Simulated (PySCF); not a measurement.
Labels have come off several samples. The candidates:

A. `CCc1cnn(C)c1`
B. `N#C[C@@H]1CC[C@]2(F)C[C@H]12`
C. `CCc1ccn(C)n1`
D. SMILES C=CO/C=C/CF
E. SMILES C=C[C@@H]1CO[C@@H]1F

Spectrum 1. ¹H NMR (300 MHz, computed): δ 2.97 (m, 1H), 2.41 (m, 1H), 2.35 (m, 1H), 2.14 (m, 1H), 1.87 (m, 1H), 1.44 (m, 1H), 1.41 (m, 1H), 0.83 (m, 1H). ¹³C{¹H} NMR (computed): δ 125.8 (C), 89.3 (C), 34.3 (CH2), 30.3 (CH2), 29.0 (CH), 29.0 (CH), 15.1 (CH2).

Spectrum 2. ¹H NMR (300 MHz, computed): δ 7.29 (m, 1H), 7.19 (m, 1H), 4.01 (s, 3H), 2.56 (q, 2H), 1.16 (t, 3H). ¹³C{¹H} NMR (computed): δ 140.5 (CH), 132.8 (C), 129.8 (CH), 39.6 (CH3), 23.0 (CH3), 22.7 (CH2).

Spectrum 3. ¹H NMR (300 MHz, computed): δ 6.64 (m, 1H), 6.10 (m, 1H), 5.44 (m, 1H), 5.39 (m, 1H), 4.86 (m, 1H), 4.62 (m, 1H), 3.42 (m, 1H). ¹³C{¹H} NMR (computed): δ 143.1 (CH), 125.3 (CH2), 119.2 (CH), 76.0 (CH2), 50.1 (CH).

Spectrum 4. ¹H NMR (300 MHz, computed): δ 7.13 (m, 1H), 6.12 (m, 1H), 3.87 (s, 3H), 2.74 (q, 2H), 1.23 (t, 3H). ¹³C{¹H} NMR (computed): δ 160.1 (C), 134.3 (CH), 108.7 (CH), 39.4 (CH3), 26.8 (CH2), 20.4 (CH3).

Spectrum 5. ¹H NMR (300 MHz, computed): δ 6.71 (m, 1H), 6.56 (m, 1H), 5.46 (m, 2H), 5.08 (m, 1H), 4.83 (m, 1H), 4.41 (m, 1H). ¹³C{¹H} NMR (computed): δ 158.3 (CH), 151.2 (CH), 109.1 (CH), 96.4 (CH2), 84.5 (CH2).

- σ from GIAO-PBE0/pcSseg-1
- structure optimised with GFN2-xTB
- run in PySCF 2.14.0 with density-fitted response routines
- no relativistic terms, single conformer, gas phase, rapidly exchanging positions averaged

Referencing at the same level of theory: ¹H (σ = 31.72 ppm) and ¹³C (σ = 186.93 ppm) against TMS. Splittings of carbon signals by F and P are missing where no couplings were computed. Where no couplings were computed, multiplicities follow the n + 1 count of equivalent neighbours, and m marks all less simple cases (inequivalent or close neighbours, rings, F or P nearby). Shifts are as computed. Against solution values, carbons near 30 ppm lie about +3 ppm off and those near 130 ppm about +5 ppm (rms about the fit 2.1 ppm; single classes can miss by 10 ppm). Of 1328 compounds with measured shifts, 309 miss one by over three times the rms of a fit or turn the order of signals round; such compounds aren't used in these exercises. Signals without a measured value on file couldn't be tested in this way; 1H shifts scatter by 0.2 ppm about their fit, and single ones miss by 0.5 ppm.

Q: Which spectrum belongs to which compound?

A: 1–B, 2–A, 3–E, 4–C, 5–D.

- Spectrum 1 (B): 7 ¹³C signals; δC 125.8 is a nitrile carbon; δC 89.3 is a three-membered-ring carbon.
- Spectrum 2 (A): 6 ¹³C signals; δC 140.5 is an aromatic CH next to a ring nitrogen; δC 39.6 is a methyl carbon bonded to N.
- Spectrum 3 (E): 5 ¹³C signals; δC 143.1 is an alkene CH; δC 125.3 is a terminal =CH2 carbon.
- Spectrum 4 (C): 6 ¹³C signals; δC 39.4 is a methyl carbon bonded to N; δC 26.8 is an sp3 CH2 on an aromatic ring.
- Spectrum 5 (D): 5 ¹³C signals; δC 158.3 is an alkene carbon bearing oxygen; δC 151.2 is an alkene carbon bearing oxygen.

Cost: 5 timed runs behind this (PBE0/pcSseg-1 NMR shielding; inputs of 14 to 18 atoms) took 15 to 51 s of wall time each (median 24 s), on one thread of various AMD EPYC, Arm Neoverse and Intel Xeon processors. The hosts were shared, so the times are rough.
